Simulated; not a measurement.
Np+, configuration [Rn] 5f4 6d1 7s1.

All-electron calculation, non-relativistic Kohn-Sham, Slater X-alpha with alpha = 0.84, spin-polarised, spherical densities, point nucleus; open shells are filled with parallel spins first (spin-orbit coupling, left out, can overturn this in heavy ions); relativity is left out, which matters for an element this heavy. Program: a radial shooting solver on a logarithmic mesh with Libxc functionals.

Energy parts (eV):
total: -719080.58
kinetic: 719080.58
electron-nucleus: -1703444.53
Hartree: 279839.93
exchange: -14556.56

Orbitals (lengths in bohr, moments of r in powers of bohr):
1s up: occ. 1; eigenvalue (eV) -102899.8; <r^2> 0.0003529
1s down: occ. 1; eigenvalue (eV) -102899.8; <r^2> 0.0003529
2s up: occ. 1; eigenvalue (eV) -17926.11; <r^2> 0.005409
2s down: occ. 1; eigenvalue (eV) -17926.01; <r^2> 0.005409
2p up: occ. 3; eigenvalue (eV) -17362.96; <r^2> 0.003966
2p down: occ. 3; eigenvalue (eV) -17362.90; <r^2> 0.003966
3s up: occ. 1; eigenvalue (eV) -4548.454; <r^2> 0.03250
3s down: occ. 1; eigenvalue (eV) -4547.710; <r^2> 0.03250
3p up: occ. 3; eigenvalue (eV) -4269.791; <r^2> 0.02961
3p down: occ. 3; eigenvalue (eV) -4269.100; <r^2> 0.02961
3d up: occ. 5; eigenvalue (eV) -3746.221; <r^2> 0.02235
3d down: occ. 5; eigenvalue (eV) -3745.688; <r^2> 0.02235
4s up: occ. 1; eigenvalue (eV) -1162.422; <r^2> 0.1454
4s down: occ. 1; eigenvalue (eV) -1161.986; <r^2> 0.1453
4p up: occ. 3; eigenvalue (eV) -1032.761; <r^2> 0.1456
4p down: occ. 3; eigenvalue (eV) -1032.306; <r^2> 0.1455
4d up: occ. 5; eigenvalue (eV) -789.9600; <r^2> 0.1439
4d down: occ. 5; eigenvalue (eV) -789.4513; <r^2> 0.1438
4f up: occ. 7; eigenvalue (eV) -452.4590; <r^2> 0.1342
4f down: occ. 7; eigenvalue (eV) -451.7693; <r^2> 0.1341
5s up: occ. 1; eigenvalue (eV) -261.6204; <r^2> 0.6107
5s down: occ. 1; eigenvalue (eV) -258.6105; <r^2> 0.6077
5p up: occ. 3; eigenvalue (eV) -210.9027; <r^2> 0.6646
5p down: occ. 3; eigenvalue (eV) -207.7383; <r^2> 0.6610
5d up: occ. 5; eigenvalue (eV) -121.8334; <r^2> 0.8242
5d down: occ. 5; eigenvalue (eV) -118.3584; <r^2> 0.8195
6s up: occ. 1; eigenvalue (eV) -45.4198; <r^2> 2.973
6s down: occ. 1; eigenvalue (eV) -42.2882; <r^2> 3.021
6p up: occ. 3; eigenvalue (eV) -30.9224; <r^2> 3.752
6p down: occ. 3; eigenvalue (eV) -28.0565; <r^2> 3.806
5f up: occ. 4; eigenvalue (eV) -20.8241; <r^2> 1.736
5f down: occ. 0; eigenvalue (eV) -17.1412; <r^2> 1.779
6d up: occ. 1; eigenvalue (eV) -10.7140; <r^2> 8.066
7s up: occ. 1; eigenvalue (eV) -9.0800; <r^2> 18.11
6d down: occ. 0; eigenvalue (eV) -8.1129; <r^2> 7.923
7s down: occ. 0; eigenvalue (eV) -6.1634; <r^2> 19.84

The highest occupied level is 7s up at -9.080 eV. The configuration is held as typed, so some empty levels lie below it. For comparison, the ionisation energy in NIST's Atomic Spectra Database is 11.5 eV (semi-empirical). In exact Kohn-Sham theory the highest level is minus the ionisation energy, but local and semilocal functionals leave it too shallow, through self-interaction and a potential that decays too fast; potentials with the right tail come closer. Summed over all electrons, <r^2> = 80.19 bohr^2, which gives a Langevin (diamagnetic) susceptibility term of -63.5 x 10^-6 cm^3/mol. The electron density at the nucleus is 5.81e+05 e/bohr^3.

The run behind this needed 0.28 s of wall time on one thread (processor not recorded).
